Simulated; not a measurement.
# Telling isomers of CH5OSn+ apart by their spectra

These gas-phase data were calculated for one isomer of CH5OSn+ at PBE0-D3(BJ)/def2-SVP (harmonic, unscaled wavenumbers; equilibrium rotational constants with average atomic masses):

```
rotational constants            : 7.275, 5.464, 3.184 GHz
all wavenumbers above 1500 cm⁻¹ : 3883, 3786, 3167, 3147, 3039, 1611
```

Candidates:

(1) `C[OH+][SnH]`, a singlet
(2) `[CH3][Sn][OH2+]`, a singlet

**Question.** Assign the data to one candidate and say why.

**Answer.** Candidate (2). No mode falls between 1650 and 2000 cm⁻¹, where the Sn–H stretch of (1) would stand.

The same quantities for all candidates:

```tsv
	rotational constants (GHz)	wavenumbers above 1500 cm⁻¹	E above the lowest, PBE0-D3(BJ)/def2-SVP (kcal/mol)
(1)	36.24, 2.438, 2.319	3811, 3230, 3209, 3088, 1805	18.2
(2)	7.275, 5.464, 3.184	3883, 3786, 3167, 3147, 3039, 1611	0.0
```

Each candidate is one conformer. Atoms past krypton carry core potentials. Programs: an electronic-structure code.

Run times: 4 timed runs behind this (inputs of 8 atoms) took 34 s to 3 min of wall time each, on one thread of Arm Neoverse N1. Launch command: `dft run input.yaml --threads 1 --pin off --max-ram 2610MiB --events-out events.jsonl --progress --plain --runs-dir runs`. The hosts were shared, and the program was a development build.
